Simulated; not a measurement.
An input meant for In₄As₅H₁₆⁺ (charge 1, singlet; atoms displaced at random, 0.03 Å in each coordinate).

```yaml
crystal:
  periodic: [false, false, false]
  atoms:
    - {symbol: In, position_ang: [-1.022495, -1.227411, 0.816723]}
    - {symbol: In, position_ang: [1.424187, -1.374766, -1.414126]}
    - {symbol: In, position_ang: [-1.157432, 1.125599, -1.260230]}
    - {symbol: In, position_ang: [1.172045, 1.208883, 0.930459]}
    - {symbol: As, position_ang: [-2.065324, 0.056396, -0.127213]}
    - {symbol: As, position_ang: [-0.033459, -1.704269, -0.251738]}
    - {symbol: As, position_ang: [0.024162, -0.016744, 1.515125]}
    - {symbol: As, position_ang: [1.778929, -0.049591, -0.207188]}
    - {symbol: As, position_ang: [-0.029912, 2.024866, -0.234619]}
    - {symbol: H, position_ang: [-1.609212, -1.615423, 1.710833]}
    - {symbol: H, position_ang: [0.724809, -0.615712, -2.228589]}
    - {symbol: H, position_ang: [2.231957, -1.933566, -1.143095]}
    - {symbol: H, position_ang: [-1.869865, 2.116303, -1.341577]}
    - {symbol: H, position_ang: [-0.580949, 0.592392, -2.119736]}
    - {symbol: H, position_ang: [1.836422, 1.873570, 1.663195]}
    - {symbol: H, position_ang: [-2.426350, -0.416184, -0.493231]}
    - {symbol: H, position_ang: [-2.729134, 0.469581, 0.592054]}
    - {symbol: H, position_ang: [-0.671923, -2.522907, -0.753102]}
    - {symbol: H, position_ang: [0.337641, -2.409057, 0.276474]}
    - {symbol: H, position_ang: [0.561155, -0.501387, 2.092660]}
    - {symbol: H, position_ang: [-0.511513, 0.459302, 2.197417]}
    - {symbol: H, position_ang: [2.814578, -0.417089, 0.418426]}
    - {symbol: H, position_ang: [2.335801, 0.598684, -0.611385]}
    - {symbol: H, position_ang: [-0.443890, 2.755867, 0.315511]}
    - {symbol: H, position_ang: [0.478393, 2.321885, -0.753969]}
basis:
  gaussian: {orbitals: def2-SVPD, fitting: {mean_field: def2-universal-jkfit}, final_grid: {core_spheres: 8, valence_spheres: 7, degree: 23}}
total_charge: 1
hamiltonian: {xc: {name: rPW86-PBE}, dispersion: d4}
scf: {lower_state_search: off}
```

```sh
$ dft run in.yaml --threads 2 --pin off --events-out ev --progress --plain --max-ram 22528MiB --backend cuda --devices 0, --max-vram 18GiB
```

It prints (some lines left out):

```
Functional definition: rPW86-PBE
2490 factors; integrals over basis functions are off by at most 1.3e-1 eV
mean field evaluation 1: about -325000.9882 eV, gradient 7.1e1 eV
mean field evaluation 2: about -324994.9718 eV, gradient 9.4e1 eV
mean field evaluation 4: about -325013.9881 eV, gradient 7.0e0 eV
mean field evaluation 8: about -325014.0656 eV, gradient 6.1e-1 eV
mean field evaluation 16: about -325014.0664 eV, gradient 2.3e-4 eV
mean field -325014.06639331 eV, -11944.0466375074 hartree, gradient 4.1e-6 eV, S^2 0.000000; 0 other end points of the search recorded, 0 dependent functions left out
reference -325014.06667710 eV, -11944.0466479366 hartree; 132, 132 occupied and 314, 314 virtual orbitals, 2490 factors
Total energy: -325016.65152814 eV, -11944.1416394602 hartree
Checks for a lower state left out: stability, starts, cluster_reference, orbital_swaps, neighbouring_geometries, increment
```

Question: What is wrong with this run?

Answer: The geometry is squeezed to about two thirds of its size. Self-consistency was reached. The result belongs to that input, not to the species as meant.

Time and hardware: the calculation behind this (25 atoms in its input) took 3 s of wall time on one NVIDIA H100 GPU, with 2 threads of AMD EPYC 7R13. The host and GPU were shared, and the program was a development build.
